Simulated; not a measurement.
Results of a calculation; reference values are marked as such.
Problem. Orbital eigenvalues (eV) of neutral francium, [Rn] 7s1, of relativity; Dirac values are averaged over j with weights 2j + 1. Spin-unpolarised spherical Kohn-Sham, BLYP, point nucleus unless stated (finite: rms radius 5.6951 fm), a radial shooting solver on a logarithmic mesh with Libxc functionals. A level marked "c x" has the speed of light scaled by that factor.

| shell | non-rel. |
|---|---|
| 4s | -894.95 |
| 4p | -779.85 |
| 4d | -566.13 |
| 4f | -272.83 |
| 5s | -176.92 |
| 5p | -135.03 |
| 5d | -63.863 |
| 6s | -22.497 |
| 6p | -12.316 |
| 7s | -1.8615 |
| 7p (empty) | -0.67874 |
| 6d (empty) | -0.67123 |

Give the values at the level "Dirac, c x 2".

Solution. 
shell       Dirac, c x 2  change of magnitude (%)
4s               -936.95                    +4.69
4p               -795.20                    +1.97
4d               -563.40                    -0.48
4f               -265.68                    -2.62
5s               -185.60                    +4.91
5p               -137.17                    +1.59
5d               -62.295                    -2.45
6s               -23.557                    +4.71
6p               -12.276                    -0.32
7s               -1.9078                    +2.49
7p (empty)      -0.65027                    -4.20
6d (empty)      -0.52507                   -21.78

Timing: of two timed runs behind this, the shorter took 0.13 s of wall time and the longer 0.19 s, on one thread of Arm Neoverse V2. The hosts were shared with other jobs, which can slow a run.
